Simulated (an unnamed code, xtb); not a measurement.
# CH6Ge2: which of two structures lies lower

Structure I: `[CH3][Ge][GeH3]`, a singlet. Structure II: a singlet given by its coordinates. Both are isolated molecules in the gas phase, relaxed with PBE0-D3(BJ)/def2-SVP.

I (Å):

```xyz
9

C    -0.0668   -0.9543    0.8334
Ge    1.4718   -1.7951   -0.1213
Ge    0.3640   -1.6417   -2.3627
H     0.0273   -1.0457    1.9252
H    -1.0474   -1.3418    0.5120
H    -0.0576    0.1210    0.5730
H    -0.5737   -2.8731   -2.4756
H    -0.5353   -0.3938   -2.5387
H     1.3211   -1.7076   -3.5725
```

II (Å):

```xyz
9

C     0.4956   -0.2824    0.2902
Ge   -0.4437   -1.4995   -0.9224
Ge    0.4061   -3.6287   -1.5490
H    -0.1691   -0.0316    1.1311
H     1.3987   -0.7635    0.6904
H     0.7713    0.6517   -0.2203
H    -1.5311   -0.6877   -1.6760
H    -0.7492   -3.6369   -2.6489
H     0.7325   -1.8711   -2.1394
```

Close contacts (Å): C1–Ge2 1.96, Ge2–Ge3 2.38, C1–H4 1.10, C1–H5 1.10, C1–H6 1.10, Ge2–H7 1.55, Ge2–H9 1.73, Ge3–H8 1.60, Ge3–H9 1.88.

Task: Estimate which is lower in electronic energy at CCSD(T)/def2-TZVP, and by roughly how much.

Result: The CCSD(T)/def2-TZVP calculation puts structure I lower, by 0.086 eV.

Level by level:

```tsv
level	geometry	E(II) − E(I) (eV)	departure from the last row (eV)	job, with rough time for the two
PBE0-D3(BJ)/def2-SVP	PBE0-D3(BJ)/def2-SVP	+0.022	−0.064	optimisation, 91 s
HF/def2-TZVP	PBE0-D3(BJ)/def2-SVP	+0.341	+0.255	part of the CCSD(T) run
MP2/def2-TZVP	PBE0-D3(BJ)/def2-SVP	+0.050	−0.036	part of the CCSD(T) run
CCSD(T)/def2-TZVP	PBE0-D3(BJ)/def2-SVP	+0.086		single point, 72 s
```

The levels shown agree on the order. The largest departure from CCSD(T)/def2-TZVP is that of HF/def2-TZVP, 0.255 eV. Levels run at GFN2-xTB geometries aren't shown.

With harmonic frequencies from PBE0-D3(BJ)/def2-SVP (ideal gas, rigid rotor, one conformer each, 298.15 K, 1 atm): the zero-point term adds +0.005 eV; ΔH is +0.067 and ΔG +0.138 eV.

The correlated steps freeze 19 core orbitals; the filled d shell of Ge is correlated, in a basis made for valence electrons. Programs: unnamed code; the last row on 2 threads of Intel(R) Xeon(R) Platinum 8488C (Sapphire Rapids) on a shared host.
